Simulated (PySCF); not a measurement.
CHCl₂ (SMILES Cl[CH]Cl), doublet, at a GFN2-xTB geometry; PBE0/cc-pVDZ run with PySCF.

A correct input:

PySCF was given this input:
```python
from pyscf import gto, scf, dft

mol = gto.Mole()
mol.atom = '''
    C     0.14277263   -0.00896264    0.68359394
    Cl   -0.04722300    1.45620990   -0.14607964
    Cl   -0.05344861   -1.45182812   -0.18290682
    H     0.85478161   -0.02071447    1.49120632
'''
mol.basis = 'cc-pvdz'
mol.spin = 1
mol.verbose = 4
mol.build()

mf = dft.UKS(mol)
mf.xc = 'pbe0'
mf.kernel()
```

It converges to -958.70547 Eh.

Edit:
```diff
 mf = dft.UKS(mol)
-mf.xc = 'pbe0'
+mf.xc = '0.25*HF + 0.75*PBE + PBE'
 mf.kernel()
```

Task: What happens when this is run?

Result: The text has no comma between exchange and correlation. The run ends without an error, but with the wrong result: -1020.98087 Eh against -958.70547 Eh for the correct input (-62.28 Eh). Signs: functional in use 0.25*HF + 0.75*PBE + PBE in place of pbe0; <S^2> 0.81 in place of 0.75.

Edit:
```diff
 mf = dft.UKS(mol)
-mf.xc = 'pbe0'
+mf.xc = '25*HF + 0.75*PBE, PBE'
 mf.kernel()
```

Task: Predict the outcome of the edited job.

Result: Exact exchange was typed in per cent. The run doesn't converge: `SCF not converged.`.

Edit:
```diff
 mf = dft.UKS(mol)
-mf.xc = 'pbe0'
+mf = mf.define_xc_('0.25*HF + 0.75*PBE, PBE', xctype='GGA')
 mf.kernel()
```

Task: What happens when this is run?

Result: The hybrid was given through define_xc_ with an HF term. The run ends without an error, but the exact-exchange term is dropped: -943.60344 Eh against -958.70547 Eh for the correct input.
